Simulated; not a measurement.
PBE against B3LYP (VWN5) for H9Si4 (SMILES [SiH2][SiH2][SiH2][SiH3]), multiplicity 2. Each level is taken at its own relaxed geometries (where no basis is named, def2-TZVP; DFT functionals carry a dispersion term only where D3 is named).

The structure compared is the lowest at B3LYP (VWN5) among those that both levels reach and that pass the checks made (modes over 15 cm⁻¹, clear bonding, no singlet with degenerate open orbitals and, where defined, T1 under 0.022 for singlets or 0.03 for open shells and <S²> within 0.1 of the pure value). Its geometry at B3LYP (VWN5):

```xyz
13

Si    -3.2891     0.0098     0.2225
Si    -1.1944     0.0067    -0.8105
Si     0.5995    -0.0167     0.7241
Si     2.7021     0.0033    -0.3359
H     -3.5353     1.2150     1.0587
H     -3.5513    -1.2071     1.0364
H     -1.0982    -1.1887    -1.6886
H     -1.0856     1.2155    -1.6684
H      0.4850     1.1697     1.6130
H      0.4861    -1.2317     1.5735
H      3.7996    -0.0291     0.6634
H      2.8360    -1.1776    -1.2246
H      2.8456     1.2308    -1.1573
```
Charge 0, spin multiplicity 2.

| quantity | PBE | B3LYP (VWN5) | PBE − B3LYP (VWN5) |
|---|---|---|---|
| [SiH2][SiH2][SiH2][SiH3] (C1) above [SiH2][SiH2][SiH2][SiH3] (Cs) [another conformation, Si–Si–Si–Si torsions 63° against 179°] (kcal/mol) | 1.3 | 1.3 | 0.0 |
| [SiH2][SiH2][SiH2][SiH3] (C1) above [SiH2][SiH2][SiH2][SiH3] (Cs) [another conformation, Si–Si–Si–Si backbone anti in both] (kcal/mol) | 1.1 | 1.0 | +0.1 |
| mean Si–H bond (Å) | 1.499 | 1.486 | +0.013 |
| mean Si–Si bond (Å) | 2.346 | 2.350 | -0.004 |
| highest mode (cm⁻¹) | 2169 | 2224 | -54 |
| harmonic zero-point energy (kcal/mol) | 45.01 | 46.61 | -1.60 |

Energy differences are electronic, without zero-point terms. The ab initio and DFT runs are unrestricted. Only some starts were tried; other isomers or loose complexes may lie lower. Modes are matched by rank, not by symmetry. 

B3LYP (VWN5) is itself an approximate functional, so these are differences between two approximations. Differences are taken before rounding.
Like structures have the same bonds, angles within 12° and torsions within 30°; open shells and d-metal species must also agree within 0.045 Å and 12 % in the top mode, and such a diatomic may not be both longer by over 0.015 Å and stiffer by over 3 % at one level, to screen out the grossest mismatches of electronic state.
Bonds are judged by distance (1.2 times the sum of covalent radii, 1.32 for bridging hydrogen, 1.5 where pieces are held stiffly; atoms across a flat four-ring of two O, N, S or halogen bridges, and doubly bridged s-block atoms, are not joined).
